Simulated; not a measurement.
# Ligand exchange: C2H4ClF + C2H4Ge → C2H5F + C2H3ClGe

Species: C2H4ClF `FCCCl`, singlet; C2H4Ge `C#[C][GeH3]`, singlet; C2H5F `CCF`, singlet; C2H3ClGe `C#[C][GeH2][Cl]`, singlet. The partners trade Cl for H: C–Cl and Ge–H bonds give way to C–H and Ge–Cl.

Shapes, held fixed at every level: PBE0-D4/def2-TZVP. Flexible molecules stand in one conformer, not always the lowest. Programs: an electronic-structure code. The zero-point and thermal change to 298 K, harmonic and unscaled (PBE0-D4/def2-TZVP), is +7.4 kJ/mol.

(1) Estimate ΔH(298 K) of this reaction.

## Answers

(1) The highest level, CCSD(T)/def2-TZVPP, gives ΔH(298 K) = -130.8 kJ/mol; the levels span -136.9 to -129.0. The column of differences is taken from that level and isn't an error. No measured value is set beside it here. Relativity is left out for Ge. Outer-core shells of Ge are correlated, in sets that cover them unevenly. Core time is wall time times threads, on shared x86 and Arm servers, and rough.

| level | kind | ΔH(298 K) (kJ/mol) | less CCSD(T)/def2-TZVPP | core time (sum over the molecules) |
| --- | --- | --- | --- | --- |
| r2SCAN-D4/def2-TZVPP | meta-GGA | -131.7 | -0.9 | 20 s |
| BHLYP-D4/def2-TZVPP | global hybrid | -136.9 | -6.1 | 13 s |
| PBE0-D4/def2-TZVPP | global hybrid | -129.7 | +1.1 | 12 s |
| wB97X-V/def2-TZVPP | range-separated hybrid | -129.0 | +1.8 | 32 s |
| B2PLYP/def2-TZVPP | double hybrid | -133.3 | -2.5 | 22 s |
| MP2/def2-SVP | perturbation theory | -135.2 | -4.4 | – |
| CCSD(T)/def2-TZVPP | coupled cluster or CI | -130.8 | 0.0 | 2.6 min |

Cost: 32 timed runs behind this (inputs of 7 to 8 atoms) took 0.8 to 76 s of wall time each (median 2.4 s), on 2 to 4 threads of Intel Xeon 6975P-C (where recorded). Among them: CCSD(T)/def2-SVP single point (4 runs), 0.8 to 2.4 s each; PBE0-D4/def2-TZVP vibrational analysis (4 runs), 27 to 76 s each. Each time covers all that its run computed. Some hosts were shared, so the times are rough. The program was a development build.
